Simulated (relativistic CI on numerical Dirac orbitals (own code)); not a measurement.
# Ions with 9 electrons, Tm60+ to Ra79+

Computed by Dirac-Coulomb-Breit CI, orbitals from a KLI potential per configuration, model QED (radiative potential, 1s self-energy scaled to tabulated hydrogen-like ionisation energies), unscaled Slater integrals (own radial code, finite nucleus).

Configurations in the expansion (outside the closed core 1s2): 2s2.2p5, 2s.2p6, 2s2.2p4.3s, 2p6.3s, 2s2.2p4.3p, 2p6.3p, 2p6.3d. Levels of other configurations are missing.

Energies above each ion's lowest level, in eV. Levels are followed by their leading LS label, which can pass from one level to another where the coupling changes.

```tsv
Ion	2s2.2p5 2P°_3/2	2s2.2p5 2P°_1/2	2s.2p6 2S_1/2	2s2.2p4.3s 4P_5/2	2s2.2p4.3s 2P_3/2
Tm60+	0	1008.6	1440.8	7308	7318.1
Yb61+	0	1077	1518.6	7531.2	7541.5
Lu62+	0	1149.2	1600.3	7757.2	7767.8
Hf63+	?	?	?	?	?
Ta64+	0	1305.5	1776.1	8217.4	8228.3
W65+	0	1390	1870.6	8451.5	8462.6
Re66+	0	1479	1969.7	8688.2	8699.5
Os67+	0	1572.7	2073.6	8927.5	8939
Ir68+	0	1671.2	2182.7	9169.2	9180.9
Pt69+	0	1774.9	2297	9413.3	9425.3
Au70+	0	1883.9	2416.8	9659.9	9672
Hg71+	0	1998.5	2542.3	9908.7	9921.1
Tl72+	0	2118.9	2673.9	10160	10172
Pb73+	0	2245.5	2811.8	10413	10426
Bi74+	0	2378.4	2956.2	10668	10681
At76+	0	2664.6	3266	11185	11198
Rn77+	0	2818.5	3431.3	11446	11460
Fr78+	0	2980	3605	11709	11723
Ra79+	0	3149.6	3786.8	11974	11988
```

Q: Fill in the row of Hf63+.

A: 2s2.2p5 2P°_3/2 0, 2s2.2p5 2P°_1/2 1225.3, 2s.2p6 2S_1/2 1686.1, 2s2.2p4.3s 4P_5/2 7985.9, 2s2.2p4.3s 2P_3/2 7996.7 (eV).

The lowest level keeps the configuration 2s2.2p5 and J = 3/2 throughout.

Between Z = 85 and 88 the energy of 2s2.2p5 2P°_1/2 follows a local power law Z^4.8. For orientation: electrostatic splittings inside a shell grow about linearly with the screened charge, excitations that change n as its square, and fine structure as its fourth power; written in Z itself the exponents are larger, since the screened charge grows faster in proportion.

Cost: 19 timed runs behind this needed 0.13 to 0.17 s of wall time each (median 0.14 s), on one thread (processor not recorded).
